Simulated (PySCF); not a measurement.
**Electron correlation in Ti (titanium, neutral)**

[Ar] 3d4, high-spin 5D determinant (an excited configuration). Computed with PySCF 2.14 in def2-TZVPPD (6s6p4d2f1g, 67 functions), with no relativity, point nucleus. Frozen: [Ne]; 12 electrons correlated.

| level | correlation energy (mhartree) |
| --- | --- |
| CCSD | -340.49 |
| (T) | -12.21 |
| CCSD(T) | -352.70 |

Diagnostics: T1 = 0.018, D1 = 0.0571, largest double amplitude 0.055.

Cost of the coupled-cluster step: roughly 19 core-seconds, for 12 correlated electrons.

This basis was not built for core-valence correlation, so the inner-shell part is incomplete.
